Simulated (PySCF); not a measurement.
How methods differ on the ionisation energy of Hs⁹⁸⁺

Hs⁹⁸⁺ [Ne] → Hs⁹⁹⁺ [He] 2s2 2p5 [2p1/2^2 2p3/2^3, M_J = 3/2], as a difference of total energies. All numbers are calculated (PySCF 2.14, the two-component X2C-1e Hamiltonian, in an even-tempered Gaussian basis (16 s from 110 bohr⁻², ratio 2.4; 14 p from 140 bohr⁻², ratio 2.4; 5 d from 490 bohr⁻², ratio 2.6; 4 f from 730 bohr⁻², ratio 2.6)). Correlated levels: nothing frozen; the 20 highest virtual spinors dropped. "Screened" scales the spin-orbit matrix elements by Boettger's factors to mimic the two-electron term; Breit and QED terms are absent.

```
                    method  ionisation energy (eV)
           GHF (spin-free)                 38068.1
          GMP2 (spin-free)                 38070.1
 GHF (screened spin-orbit)                 35985.6
GMP2 (screened spin-orbit)                 35987.5
```

For this ion Breit and QED terms and the two-electron picture change, all absent here, outweigh the correlation shift from GHF to GMP2.

The spin-free rows lack the spin-orbit shift.

For comparison: 35900 ± 500 eV (theoretical estimate listed by NIST; NIST Atomic Spectra Database, ionization energies).
